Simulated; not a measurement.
Reaction (redistribution): `OBCl` + `BS[SiH2][SiH2]C` → `C[SiH2]B(O)Cl` + `BS[SiH3]`

Program: an electronic-structure code. Geometries: PBE0-D4/def2-TZVP. ΔE: electronic, gas phase. CBS: MP2 limit from def2 TZ/QZ plus the TZ coupled-cluster correction, frozen cores. This one scheme is used for every species. DFT in def2-TZVPP. Each species was taken in one conformer, which may not be the lowest.

| level | ΔE (kcal/mol) | difference from CCSD(T)/CBS |
| --- | --- | --- |
| ωB97X-V | 6.6 | -0.4 |
| ωB97M-V | 6.5 | -0.5 |
| B2PLYP | 6.5 | -0.5 |
| r2SCAN | 7.0 | 0.0 |
| PBE0 | 7.3 | 0.3 |
| HF/def2-TZVPP | 6.0 | -1.0 |
| CCSD(T)/def2-TZVPP | 6.7 | -0.3 |
| HF/def2-QZVPP | 6.0 | -1.0 |
| HF/CBS(def2) | 6.0 | -1.0 |
| CCSD/CBS(def2) | 6.8 | -0.2 |
| CCSD(T)/CBS | 7.0 | 0 |

Largest T1 diagnostic among the species: 0.014.

The D4 term adds +1.1 kcal/mol with B3LYP and +0.7 kcal/mol with PBE0; it sums over pairs of atoms, weighted by their polarisabilities, and B3LYP, whose exchange is more repulsive, gets the larger term.

B3LYP here is the variant with VWN-RPA as its local correlation; programs differ in this.

CCSD(T)/CBS has its own doubt, a few kJ/mol and more with outer-core shells, so smaller differences from it don't rank the levels.

Wall times of runs on species here (5 to 14 atoms): PBE0-D4/def2-TZVPP single point (4 runs), 0.95 to 2.5 s each on 2 to 4 threads; CCSD(T)/def2-QZVPP single point, 4.8 min on 2 threads. They ran on various AMD EPYC and Arm Neoverse processors (where recorded). Some hosts were shared, and the program was a development build.
